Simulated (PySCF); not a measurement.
Ground-state electric properties of a mixed set of molecules.

All values: CAM-B3LYP/def2-SVPD (PySCF) at PBE0-D3(BJ)/def2-SVP geometries, gas phase, one conformer each. Core orbitals are frozen in the response; Δα² is half the sum of the squared differences of the principal polarisabilities. Atoms past krypton carry effective core potentials. The calculation is non-relativistic apart from the core potentials, for germanium and selenium too.

Question: Rank by polarisability anisotropy Δα, lowest first.
A. `[CH2:1]=[CH:2][O:3][SiH2:4][CH2:5][C:6]#[N:7]` with C1–C2–O3–Si4 -1°, C2–O3–Si4–C5 -179°, O3–Si4–C5–C6 180°
B. trans-Hf(PH3)2Cl4 (`[PH3]->[Hf](<-[PH3])([Cl])([Cl])([Cl])[Cl]`)
C. VSe(OH)3 (`[OH][V]([OH])([OH])=[Se]`)
D. GeH3(NHtBu) (`[H][Ge]([H])([H])[NH]C(C)(C)C`)

Answer: D (2.35 Å³), B (3.34 Å³), C (3.99 Å³), A (5.74 Å³).

Question: Rank by HOMO–LUMO gap, highest first.
A. `O([SiH2]CC#N)C=C`
B. `[H][Ge]([H])([H])[NH]C(C)(C)C`
C. `[OH][V]([OH])([OH])=[Se]`
D. `[PH3]->[Hf](<-[PH3])([Cl])([Cl])([Cl])[Cl]`

Answer: A (9.56 eV), B (8.92 eV), D (8.35 eV), C (6.92 eV).

Question: Rank by HOMO energy, lowest first.
A. `[OH][V]([OH])([OH])=[Se]`
B. `[PH3]->[Hf](<-[PH3])([Cl])([Cl])([Cl])[Cl]`
C. `CC(C)(C)[NH][GeH3]`
D. `C=CO[SiH2]CC#N`

Answer: B (-9.49 eV), A (-8.99 eV), D (-8.71 eV), C (-7.95 eV).

All values together:

```json
{"SMILES": "[PH3]->[Hf](<-[PH3])([Cl])([Cl])([Cl])[Cl]", "formula": "Cl4H6HfP2", "μ (D)": "0.51", "HOMO (eV)": "-9.49", "LUMO (eV)": "-1.15", "α (Å³)": "23.13", "Δα (Å³)": "3.34", "electrons": "176", "α per electron (Å³)": "0.131", "ΔSCF removal energy (eV)": "10.09"}
{"SMILES": "[OH][V]([OH])([OH])=[Se]", "formula": "H3O3SeV", "μ (D)": "1.64", "HOMO (eV)": "-8.99", "LUMO (eV)": "-2.07", "α (Å³)": "11.43", "Δα (Å³)": "3.99", "electrons": "84", "α per electron (Å³)": "0.136", "ΔSCF removal energy (eV)": "–"}
{"SMILES": "[H][Ge]([H])([H])[NH]C(C)(C)C", "formula": "C4H13GeN", "μ (D)": "0.86", "HOMO (eV)": "-7.95", "LUMO (eV)": "0.97", "α (Å³)": "13.24", "Δα (Å³)": "2.35", "electrons": "76", "α per electron (Å³)": "0.174", "ΔSCF removal energy (eV)": "–"}
{"SMILES": "C=CO[SiH2]CC#N", "formula": "C4H7NOSi", "μ (D)": "3.88", "HOMO (eV)": "-8.71", "LUMO (eV)": "0.85", "α (Å³)": "11.99", "Δα (Å³)": "5.74", "electrons": "60", "α per electron (Å³)": "0.200", "ΔSCF removal energy (eV)": "9.60"}
```

Conformers: `[OH][V]([OH])([OH])=[Se]` (singlet state); `[CH2:1]=[CH:2][O:3][SiH2:4][CH2:5][C:6]#[N:7]` with C1–C2–O3–Si4 -1°, C2–O3–Si4–C5 -179°, O3–Si4–C5–C6 180°.

A dash marks a removal energy that wasn't run or isn't settled.

Cost: 4 timed runs behind this (TDDFT CAM-B3LYP/def2-SVPD; inputs of 8 to 19 atoms) took 1.9 to 8.6 min of wall time each, on one thread of various Arm Neoverse and Intel Xeon processors. The hosts were shared with other jobs, which can slow a run.
